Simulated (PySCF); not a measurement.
Isomers C₇H₁₀OSi:

A. SMILES C1=CC=C([SiH2]OC)C=C1
B. SMILES CC#C[C@@H]1C[C@]1([SiH3])C=O
C. SMILES C=C1C=C([SiH2]C)C=CO1
D. `InChI=1S/C7H10OSi/c1-6(9-2)7-3-4-8-5-7/h3-5H,1,9H2,2H3`
E. SMILES C=CO/C=C1/C[SiH2]C1=C
F. `C=COC1=CC(=C)[SiH2]C1`

Spectrum 1. $^{1}$H NMR (400 MHz, computed): δ 7.81 (m, 1H), 7.49 (m, 1H), 6.71 (m, 1H), 6.45 (br s, 1H), 5.90 (br s, 1H), 4.64 (q, 2H), 0.26 (t, 3H). $^{13}$C{$^{1}$H} NMR (computed): δ 148.1 (CH), 144.9 (C), 142.6 (CH), 134.9 (C), 132.3 (CH2), 117.5 (CH), -6.0 (CH3).

Spectrum 2. $^{1}$H NMR (400 MHz, computed): δ 6.69 (d, 1H), 6.29 (s, 1H), 5.20 (d, 1H), 4.39 (br s, 1H), 4.28 (q, 2H), 4.15 (br s, 1H), 0.21 (t, 3H). $^{13}$C{$^{1}$H} NMR (computed): δ 162.7 (C), 154.0 (CH), 139.2 (C), 137.5 (CH), 109.7 (CH), 89.7 (CH2), -4.7 (CH3).

Spectrum 3. $^{1}$H NMR (400 MHz, computed): δ 7.83 (d, 2H), 7.66 (m, 2H), 7.66 (m, 1H), 5.39 (s, 2H), 4.02 (s, 3H). $^{13}$C{$^{1}$H} NMR (computed): δ 139.3 (CH), 137.0 (C), 135.4 (CH), 132.9 (CH), 54.2 (CH3).

Spectrum 4. $^{1}$H NMR (400 MHz, computed): δ 6.88 (m, 1H), 5.99 (br s, 1H), 5.76 (s, 1H), 5.38 (br s, 1H), 5.02 (m, 1H), 4.66 (m, 1H), 4.56 (m, 2H), 1.98 (m, 2H). $^{13}$C{$^{1}$H} NMR (computed): δ 172.0 (C), 154.3 (CH), 150.3 (C), 126.9 (CH2), 117.6 (CH), 100.1 (CH2), 17.8 (CH2).

Spectrum 5. $^{1}$H NMR (400 MHz, computed): δ 6.81 (br s, 1H), 6.60 (m, 1H), 6.41 (s, 1H), 5.91 (br s, 1H), 4.88 (m, 1H), 4.81 (m, 2H), 4.46 (m, 1H), 2.05 (m, 2H). $^{13}$C{$^{1}$H} NMR (computed): δ 158.2 (CH), 149.6 (C), 146.8 (CH), 136.7 (CH2), 125.9 (C), 96.4 (CH2), 12.2 (CH2).

Spectrum 6. $^{1}$H NMR (400 MHz, computed): δ 9.48 (s, 1H), 3.79 (s, 3H), 2.01 (s, 3H), 1.99 (m, 1H), 1.54 (m, 1H), 1.26 (m, 1H). $^{13}$C{$^{1}$H} NMR (computed): δ 212.8 (CH), 84.3 (C), 83.2 (C), 26.6 (C), 22.6 (CH2), 16.5 (CH), 4.6 (CH3).

[PySCF 2.14.0 with density-fitted response routines: shielding tensors at PBE0/pcSseg-1 (GIAO); GFN2-xTB structure; rapidly exchanging positions averaged; no relativistic terms; single conformer; no solvent model]

Shifts are taken against calculated references (same method and geometry level): TMS for $^{1}$H (σ = 31.72 ppm), $^{13}$C (σ = 186.93 ppm). Where no couplings were computed, multiplicities follow the n + 1 count of equivalent neighbours, and m marks all less simple cases (inequivalent or close neighbours, rings, F or P nearby). Shifts are as computed. Against solution values, carbons near 30 ppm lie about +3 ppm off and those near 130 ppm about +5 ppm. Of 1309 compounds with measured shifts, 239 miss one by over three times the rms of a fit or turn the order of signals round; such compounds aren't used in these exercises.

Q: Match each spectrum to its structure.

A: 1–D, 2–C, 3–A, 4–F, 5–E, 6–B.

- Spectrum 1 (D): 7 $^{13}$C signals; δC 144.9 is a fully substituted alkene carbon; δC 132.3 is a terminal =CH2 carbon.
- Spectrum 2 (C): 7 $^{13}$C signals; δC 162.7 is an alkene carbon bearing oxygen; δC 154.0 is an alkene carbon bearing oxygen.
- Spectrum 3 (A): 5 $^{13}$C signals; δC 139.3 is an aromatic CH; δC 135.4 is an aromatic CH.
- Spectrum 4 (F): 7 $^{13}$C signals; δC 172.0 is an alkene carbon bearing oxygen; δC 154.3 is an alkene carbon bearing oxygen.
- Spectrum 5 (E): 7 $^{13}$C signals; δC 158.2 is an alkene carbon bearing oxygen; δC 149.6 is a fully substituted alkene carbon.
- Spectrum 6 (B): 7 $^{13}$C signals; δC 212.8 is an aldehyde carbonyl carbon; δC 84.3 is an alkyne carbon.

Run times: 6 timed runs behind this (PBE0/pcSseg-1 NMR shielding; inputs of 19 atoms) took 34 to 94 s of wall time each (median 79 s), on one thread of Arm Neoverse N1 or Arm Neoverse V2. The hosts were shared with other jobs, which can slow a run.
